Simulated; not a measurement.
Values are calculated unless marked as measured or tabulated.
Task: The americium ion Am10+ is in [Hg] 6p5. Code: a radial shooting solver on a logarithmic mesh with Libxc functionals. Model: scalar-relativistic Kohn-Sham, PBE, spin-polarised, spherical densities, finite nucleus; Fermi nuclear charge, rms radius of each element as measured or else 0.836 A^(1/3) + 0.57 fm. Open shells are filled with parallel spins first. One electron is removed from 6p, 5p, 6s, 5d in turn, with full relaxation. Which removal costs least, and what does each cost?

Result: 6p 162.75 eV; 6s 201.71 eV; 5d 286.18 eV; 5p 412.34 eV. The 6p electron leaves first.

Time and hardware: 5 timed runs behind this needed 0.38 s of wall time each, on one thread (processor not recorded).
